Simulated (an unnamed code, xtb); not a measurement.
One start relaxed at several levels (xtb for GFN2-xTB, else the unnamed code in def2-TZVP; the unnamed code runs unrestricted): Al3Si2, start arrangement: trigonal bipyramid, atoms in the order Si-Al-Al-Al-Si.

```xyz
5

Si    -0.0739     1.0305    -0.9459
Al    -1.1150    -0.3063     0.7907
Al     1.1889    -0.7243     0.1552
Al     0.6148     1.3032     1.3717
Si    -0.6148    -1.3032    -1.3717
```
Charge 0, spin multiplicity 2.

The start has about Cs symmetry, which a relaxation tends to keep; saddle points are then followed down their imaginary modes, and whether a run stops on one can hang on numerical noise. Bonds are judged by distance (1.2 times the sum of covalent radii, 1.32 for bridging hydrogen, 1.5 where pieces are held stiffly; atoms across a flat four-ring of two O, N, S or halogen bridges, and doubly bridged s-block atoms, are not joined).

The multiplicity alone is fixed; the levels may sit in different spatial states.

| level | first stationary point | lowering from it (kcal/mol) | final structure | point group | Al–Al bonds (Å) | Al–Si bonds (Å) | Si–Si bonds (Å) | lowest mode (cm⁻¹) | rough cost (core-s, shared machine) |
|---|---|---|---|---|---|---|---|---|---|
| GFN2-xTB | minimum | 0.0 | three-dimensional, 8 bonds (1 Al with 3 neighbours, 2 Al with 4 neighbours, 1 Si with 2 neighbours, 1 Si with 3 neighbours) | Cs | 2.640 to 2.761 | 2.423 to 2.517 | - | 94 | - |
| B3LYP (VWN5)-D3(BJ) | saddle of order 2, 162i, 114i cm⁻¹ | 13.3 | ? | ? | ? | ? | ? | 29 | 2000 |

**Question.** Estimate the withheld B3LYP (VWN5)-D3(BJ) entries.

**Answer.** 
- B3LYP (VWN5)-D3(BJ), final structure: three-dimensional, 5 bonds (1 Al with 1 neighbour, 2 Al with 2 neighbours, 1 Si with 2 neighbours, 1 Si with 3 neighbours)
- B3LYP (VWN5)-D3(BJ), point group: C1
- B3LYP (VWN5)-D3(BJ), Al–Al bonds (Å): 2.674
- B3LYP (VWN5)-D3(BJ), Al–Si bonds (Å): 2.499 to 2.538
- B3LYP (VWN5)-D3(BJ), Si–Si bonds (Å): 2.200

The multiplicity was held at 2; other spin states were not compared, and one may lie lower.
GFN2-xTB: This xTB method has no spin polarisation; the multiplicity only sets the occupations.
B3LYP (VWN5)-D3(BJ): Another start of this set ends 7.63 kcal/mol lower at this level (planar, 6 bonds (1 Al with 1 neighbour, 2 Al with 2 neighbours, 1 Si with 3 neighbours, 1 Si with 4 neighbours); Cs).
B3LYP (VWN5)-D3(BJ): At the end point <S²> = 0.76.
